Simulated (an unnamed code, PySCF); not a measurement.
chloro(chlorosilylmethyl)silane (CH6Cl2Si2), SMILES Cl[SiH2]C[SiH2]Cl. Atoms are numbered in the order given.

```xyz
11

Si     1.1106     0.4416     0.3720
Cl     3.1205     0.2103    -0.0961
C      0.1235    -0.8534    -0.5580
Si    -1.6000    -1.1286     0.1087
Cl    -2.4501     0.7251     0.5155
H      0.7092     1.8156    -0.0259
H      0.9668     0.2556     1.8428
H      0.6673    -1.8130    -0.5034
H      0.0748    -0.5641    -1.6210
H     -1.5508    -1.8892     1.3882
H     -2.4772    -1.8289    -0.8698
```

Coordinates come from a PBE0-D3(BJ)/def2-SVP optimisation. One conformer was computed; it need not be the lowest.

Two levels are set side by side: PBE-D3(BJ)/def2-SVP (unnamed code) and PBE0-D3(BJ)/def2-SVP (unnamed code). Each level has its own optimised geometry; the coordinates shown are those of the second. Frequencies come from the Hessian of PySCF at each geometry. Differences are taken from unrounded values.

```csv
quantity,PBE0-D3(BJ)
mean bond length (Å),1.606
bond Si1–Cl2 (Å),2.077
bond Si1–C3 (Å),1.875
bond C3–Si4 (Å),1.868
bond Si4–Cl5 (Å),2.080
bond Si1–H6 (Å),1.486
bond Si1–H7 (Å),1.490
bond C3–H8 (Å),1.104
bond C3–H9 (Å),1.103
bond Si4–H10 (Å),1.489
bond Si4–H11 (Å),1.489
highest harmonic wavenumber (cm⁻¹),3144
mean harmonic wavenumber (cm⁻¹),1062
zero-point energy (kcal/mol),41.00
```

**Question.** What does PBE-D3(BJ) give, and how far is it from PBE0-D3(BJ)? (An estimate is asked for; the answer gives what the named calculation found.)

**Answer.** 
```tsv
quantity	PBE-D3(BJ)	PBE-D3(BJ) minus PBE0-D3(BJ)
mean bond length (Å)	1.617	0.011
bond Si1–Cl2 (Å)	2.090	0.014
bond Si1–C3 (Å)	1.888	0.012
bond C3–Si4 (Å)	1.881	0.012
bond Si4–Cl5 (Å)	2.093	0.014
bond Si1–H6 (Å)	1.497	0.011
bond Si1–H7 (Å)	1.501	0.011
bond C3–H8 (Å)	1.112	0.008
bond C3–H9 (Å)	1.110	0.008
bond Si4–H10 (Å)	1.500	0.011
bond Si4–H11 (Å)	1.501	0.012
highest harmonic wavenumber (cm⁻¹)	3059	-86
mean harmonic wavenumber (cm⁻¹)	1028	-35
zero-point energy (kcal/mol)	39.66	-1.33
```

GGA bonds tend to be longer and softer than those of functionals with exact exchange. Differences between two approximate levels are no errors against the true value.
